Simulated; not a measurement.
Stepwise reaction of `C[Si](C)(S)S` with ammonia, as a gas-phase model of exchange steps in deposition or etching. ΔE in kJ/mol.

Gas-phase electronic energies from the program, PBE0-D4/def2-TZVP geometries. CBS: MP2 limit from def2 TZ/QZ plus the TZ coupled-cluster correction, frozen cores. This one scheme is used for every species. Functionals use def2-TZVPP. B3LYP here is the variant with VWN-RPA as its local correlation; programs differ in this. Each species was taken in one conformer, which may not be the lowest.

| step | reaction | PBE-D4 | B3LYP-D4 | ωB97M-V | CCSD(T)/CBS |
| --- | --- | --- | --- | --- | --- |
| 1 | `C[Si](C)(S)S` + NH₃ → `C[Si](C)(N)S` + H₂S | 15.9 | 6.6 | 6.1 | 8.7 |
| 2 | `C[Si](C)(N)S` + NH₃ → `C[Si](C)(N)N` + H₂S | 19.1 | 9.7 | 8.6 | 10.1 |

(1) By hand: ΔE of the 2 steps together at CCSD(T)/CBS.

Answers

(1) (8.7) + (10.1) = 18.8 kJ/mol, or 9.4 kJ/mol a step.

In ΔE the steps differ by no more than 1.4 kJ/mol. All are uphill at CCSD(T)/CBS. PBE-D4 differs from CCSD(T)/CBS by 7.2 to 9.0 kJ/mol a step. Isolated molecules leave out the surface, adducts and barriers. Largest T1 diagnostic: 0.010.

Wall times of runs on species here (3 to 15 atoms): PBE-D4/def2-TZVPP single point (5 runs), 0.2 to 3.6 s each; CCSD(T)/def2-TZVPP single point (5 runs), 0.3 s to 15 min each. They ran on 2 to 4 threads of various AMD EPYC, Arm Neoverse and Intel Xeon processors (where recorded). Some hosts were shared, so the times are rough. The program was a development build.
